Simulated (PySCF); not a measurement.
As (SMILES [As-]), charge -1, triplet (in this run its highest filled SCF level lies above zero, so its values depend strongly on the basis, on diffuse functions most of all); PySCF with HF/pcseg-1.

Starting point, a job that works:

PySCF was given this input:
```python
from pyscf import gto, scf

mol = gto.M(
    atom='''
As    0.000000    0.000000    0.000000
''',
    basis='pcseg-1',
    charge=-1,
    spin=2,
    verbose=5,
)

mf = scf.UHF(mol)
mf.kernel()
```

It converges to -2233.87430 Eh.

Edit:
```diff
 mf = scf.UHF(mol)
+mf.max_cycle = 4
 mf.kernel()
```

Task: What happens when this is run?

Result: max_cycle is too small for the SCF. The run doesn't converge: `SCF not converged.`.

Edit:
```diff
     charge=-1,
-    spin=2,
+    spin=3,
 )
```

Task: What does the program do after this edit?

Result: spin was given the multiplicity 2S+1, but PySCF reads 2S. The program stops before any SCF cycle: `RuntimeError: Electron number 34 and spin 3 are not consistent`.
